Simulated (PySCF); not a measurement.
# Rotational lines of AtF

Lines J+1 ← J of the vibrational ground state, computed from RHF-CCSD(T) constants of AtF, ¹Σ⁺ (singlet), closed shell (PySCF, scalar-relativistic core potentials, basis sets At aug-cc-pVDZ-PP with ECP60, F aug-cc-pVDZ; masses 209.9871 and 18.9984 u), in MHz:

```tsv
J	ν (MHz)
2	41718.0
3	55623.5
4	69528.6
5	83433.1
6	97336.9
```

(1) Find B0 and the effective bond length r0; with αe = 0.00140 cm⁻¹, find Re.

Correlated steps freeze 5 core orbitals. Correlated levels converge slowly with the basis: in double zeta they bind strong bonds too weakly, by up to about 1 eV, and carry superposition errors of some tenths. These are scalar-relativistic numbers at best; spin–orbit coupling would shift them, the dissociation energy most. Where the molecule has an RHF reference, its open-shell atoms are computed with UHF.

Answers

(1) ν = 2B0(J+1) − 4D(J+1)³ gives B0 = 0.23193 cm⁻¹. With the reduced mass μred = 17.422 u, r0 = √(16.8576/(μred·B0)) (u, cm⁻¹, Å) = 2.0425 Å. Be = B0 + αe/2 = 0.23263 cm⁻¹ gives Re = 2.039 Å.
